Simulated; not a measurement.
The numbers below are computed, except where a source is named.
All-electron atom: Rb0.5- in [Kr] 5s(up 0.75, down 0.75) (fractional occupations, a model configuration). Code: a radial shooting solver on a logarithmic mesh with Libxc functionals. Model: scalar-relativistic Kohn-Sham, r2SCAN, spin-polarised, spherical densities, finite nucleus; meta-GGA in the generalised Kohn-Sham scheme; Fermi nuclear charge, rms radius 4.2036 fm.

Unscreened Slater integrals over Kohn-Sham orbitals (eV). They are taken over the spin-up orbitals.

| integral | value |
|---|---|
| F0(5s,5s) | 4.0715 |
| F0(5s,4p) | 5.2932 |
| G1(5s,4p) | 0.23841 |
| F0(5s,4s) | 5.3370 |
| G0(5s,4s) | 0.12797 |
| F0(5s,3d) | 5.4970 |
| G2(5s,3d) | 0.059647 |
| F0(4p,4p) | 14.283 |
| F2(4p,4p) | 7.4418 |
| F0(4p,4s) | 15.375 |
| G1(4p,4s) | 10.231 |
| F0(4p,3d) | 18.694 |
| F2(4p,3d) | 3.8509 |
| G1(4p,3d) | 1.2403 |
| G3(4p,3d) | 1.1592 |
| F0(4s,4s) | 16.783 |
| F0(4s,3d) | 21.466 |
| G2(4s,3d) | 1.7398 |
| F0(3d,3d) | 47.412 |
| F2(3d,3d) | 22.934 |
| F4(3d,3d) | 14.480 |

Timing: the calculation behind this took 0.26 s of wall time on one thread (processor not recorded).
